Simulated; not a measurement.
Results of a calculation; reference values are marked as such.
All-electron atom: Hs in [Rn] 5f13.5 6d7 7s1 7p0.5 (fractional occupations, a model configuration). Code: a radial shooting solver on a logarithmic mesh with Libxc functionals. Model: scalar-relativistic Kohn-Sham, PBE, spin-polarised, spherical densities, point nucleus; open shells are filled with parallel spins first (spin-orbit coupling, left out, can overturn this in heavy ions).

Radial electron density D(r) = 4 pi r^2 rho(r):

| r (bohr) | D(r) (e/bohr) | spin D(r) |
|---|---|---|
| 0.0004656 | 24.94 | 0.000831 |
| 0.0005508 | 30.07 | 0.000994 |
| 0.0006463 | 35.82 | 0.00117 |
| 0.0007646 | 42.86 | 0.00139 |
| 0.0009044 | 51.03 | 0.00164 |
| 0.001061 | 59.94 | 0.00189 |
| 0.001256 | 70.49 | 0.00219 |
| 0.001485 | 82.23 | 0.00249 |
| 0.001757 | 95.01 | 0.00279 |
| 0.002062 | 107.9 | 0.00306 |
| 0.002439 | 121.7 | 0.00329 |
| 0.002885 | 135.2 | 0.00343 |
| 0.003386 | 147.0 | 0.00345 |
| 0.004005 | 157.3 | 0.00329 |
| 0.004738 | 164.4 | 0.00292 |
| 0.00556 | 167.4 | 0.00235 |
| 0.006577 | 166.2 | 0.00157 |
| 0.00778 | 160.8 | 0.000683 |
| 0.009203 | 152.8 | -0.000110 |
| 0.0108 | 145.2 | -0.000517 |
| 0.01278 | 141.0 | -0.000234 |
| 0.01511 | 144.3 | 0.00113 |
| 0.01774 | 156.5 | 0.00369 |
| 0.02098 | 177.6 | 0.00781 |
| 0.02482 | 201.8 | 0.0134 |
| 0.02912 | 219.2 | 0.0204 |
| 0.03445 | 223.2 | 0.0306 |
| 0.04075 | 210.5 | 0.0456 |
| 0.04821 | 189.7 | 0.0672 |
| 0.05657 | 177.1 | 0.0928 |
| 0.06692 | 183.8 | 0.117 |
| 0.07917 | 206.2 | 0.127 |
| 0.0929 | 221.4 | 0.120 |
| 0.1099 | 210.3 | 0.116 |
| 0.13 | 176.3 | 0.159 |
| 0.1526 | 150.7 | 0.264 |
| 0.1805 | 152.9 | 0.381 |
| 0.2135 | 168.9 | 0.379 |
| 0.2525 | 162.3 | 0.209 |
| 0.2963 | 126.2 | 0.0335 |
| 0.3506 | 84.68 | 0.0808 |
| 0.4147 | 66.76 | 0.428 |
| 0.4866 | 67.30 | 0.813 |
| 0.5757 | 65.77 | 0.979 |
| 0.681 | 54.18 | 0.874 |
| 0.7991 | 40.15 | 0.759 |
| 0.9453 | 28.72 | 0.876 |
| 1.118 | 20.95 | 1.27 |
| 1.323 | 15.01 | 1.77 |
| 1.552 | 10.41 | 2.11 |
| 1.836 | 6.815 | 2.16 |
| 2.172 | 4.374 | 1.89 |
| 2.549 | 2.800 | 1.45 |
| 3.016 | 1.654 | 0.962 |
| 3.567 | 0.8935 | 0.559 |
| 4.186 | 0.4560 | 0.304 |
| 4.952 | 0.2113 | 0.153 |
| 5.858 | 0.09552 | 0.0770 |
| 6.929 | 0.04270 | 0.0379 |
| 8.132 | 0.01893 | 0.0179 |
| 9.619 | 0.007107 | 0.00695 |
| 11.38 | 0.002159 | 0.00214 |
| 13.35 | 0.0005361 | 0.000535 |

D(r) has 5 maxima, at r = 0.00579, 0.0328, 0.0952, 0.226, 0.519 bohr, and minima at 0.0131, 0.0584, 0.164, 0.439 bohr, inside which lie 1.79, 10.55, 30.36, 63.01 electrons.

The calculation behind this took 0.42 s of wall time on one thread of Arm Neoverse V2. The host was shared with other jobs.
